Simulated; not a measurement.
Rb, 37 electrons, occupied as [Kr] 5s1.

Calculated with a radial shooting solver on a logarithmic mesh with Libxc functionals: Dirac Kohn-Sham, SOGGA, spin-unpolarised, spherical densities, point nucleus.

Energy parts (eV):
total: -81071.572
kinetic: 83379.057
electron-nucleus: -195819.200
Hartree: 34052.731
exchange-correlation: -2684.160

Orbitals (lengths in bohr, moments of r in powers of bohr; <r^-3> diverges for s and p1/2):
orbital  occ.  eigenvalue (eV)       <r^4>      <r>  <r^-3>
1s1/2       2        -15017.03  0.00001236  0.04031       -
2s1/2       2        -2005.642    0.002403   0.1777       -
2p1/2       2        -1819.483    0.001634   0.1523       -
2p3/2       4        -1758.766    0.001784   0.1564    1564
3s1/2       2        -297.3548      0.1418   0.5108       -
3p1/2       2        -230.6677      0.1574   0.5119       -
3p3/2       4        -221.5403      0.1704   0.5224   237.6
3d3/2       4        -104.7485      0.2350   0.5233   31.72
3d5/2       6        -103.1988      0.2417   0.5271   30.56
4s1/2       2         -31.8258       9.238    1.456       -
4p1/2       2         -16.5168       19.27    1.699       -
4p3/2       4         -15.6342       21.18    1.738   22.99
5s1/2       1          -2.1391        1729    5.303       -

The highest occupied level is 5s1/2 at -2.139 eV. Summed over all electrons, <r^2> = 64.06 bohr^2, which gives a Langevin (diamagnetic) susceptibility term of -50.7 x 10^-6 cm^3/mol. For comparison, the ionisation energy in NIST's Atomic Spectra Database is 4.177 eV (measured). In exact Kohn-Sham theory the highest level is minus the ionisation energy, but local and semilocal functionals leave it too shallow, through self-interaction and a potential that decays too fast; potentials with the right tail come closer.

Beside tabulated values, note that spin-unpolarised runs miss the spin-polarisation part of the exchange energy of open shells.

The run behind this took 0.16 s on one thread (processor not recorded).
